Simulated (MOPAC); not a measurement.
MOPAC input (AM1):

```
AM1 FORCE THERMO(298,298) PRECISE LET CHARGE=1 GEO-OK AUX(PRECISION=9) THREADS=1
BrGe

Ge    0.00000000 1    0.00000000 1   -1.13495695 1
Br    0.00000000 1   -0.00000000 1    1.03541055 1
```

From the last part of the output:

```
    Br    2   2.569861   2.569870

          HEAT OF FORMATION =     227.147651 KCALS/MOLE

          ZERO POINT ENERGY       0.484 KCAL/MOL

           NORMAL COORDINATE ANALYSIS (Total motion = 1 Angstrom)

   Root No.       1

                 1 Sig

                 338.6

           1    0.5240
           2    0.0000
           3   -0.0000
           4   -0.4760
           5   -0.0000
           6    0.0000

           MASS-WEIGHTED COORDINATE ANALYSIS (NORMAL COORDINATES)

   Root No.       1

                 1 Sig

                 338.6

           1    0.7239
           2    0.0000
           3   -0.0000
           4   -0.6899
           5   -0.0000
           6    0.0000

          DESCRIPTION OF VIBRATIONS

 VIBRATION          1    1Sig        ATOM PAIR     ENERGY CONTRIBUTION    RADIAL
 FREQUENCY           338.64         Ge1 -- Br2        +100.0% (100.0%)    100.0%
 TRANSITION DIPOLE   3.0312
 TRAVEL (Ang.)       0.0724
 REDUCED MASS       38.0358
 EFFECTIVE MASS     76.0278
 FORCE CONSTANT      2.5699

      SYMMETRY NUMBER FOR POINT-GROUP C*v =  1

          SYSTEM IS A GROUND STATE

 BrGe

          MOLECULE IS LINEAR

          THERE ARE  1 GENUINE VIBRATIONS IN THIS SYSTEM
          THIS THERMODYNAMICS CALCULATION IS LIMITED TO
          MOLECULES WHICH HAVE NO INTERNAL ROTATIONS

                    CALCULATED THERMODYNAMIC PROPERTIES
                                          *
   TEMP. (K)   PARTITION FUNCTION   H.O.F.    ENTHALPY  HEAT CAPACITY ENTROPY
                                   KCAL/MOL   CAL/MOLE    CAL/K/MOL  CAL/K/MOL

 298.00  VIB.     0.1242D+01                   234.4719     1.5980     1.2178
         ROT.     0.2201D+04                   592.1869     1.9872    17.2824
         INT.     0.2734D+04                   826.6588     3.5852    18.5001
         TRA.     0.1821D+28                  1480.4672     4.9680    40.9735
         TOT.                      227.148    2307.1260     8.5532    59.4737

   *: NOTE: HEATS OF FORMATION ARE RELATIVE TO THE
            ELEMENTS IN THEIR STANDARD STATE AT 298K
              (=  Standard Enthalpy of Formation).

            Hvib:  Zero-point energy is not included.
                   frequencies of less than zero cm-1 are not included.
            Hrot = (3/2)RT
            Htra = (3/2)RT + pV = (5/2)RT

            Heat capacity is Cp, not Cv

          For more information, see: HTTP://OpenMOPAC.net/Manual/thermochemistry.html

           FORCE CONSTANT IN CARTESIAN COORDINATES (Millidynes/A)

    ATOM   CHEMICAL       X               Y               Z
   NUMBER   SYMBOL  FORCE CONSTANT  FORCE CONSTANT  FORCE CONSTANT

      1      Ge        2.569861        0.000672        0.000672
      2      Br        2.569861        0.000672        0.000672

 **********************
 *                    *
 * JOB ENDED NORMALLY *
 *                    *
 **********************

 == MOPAC DONE ==
```

The dipole moment of an ion depends on the origin.
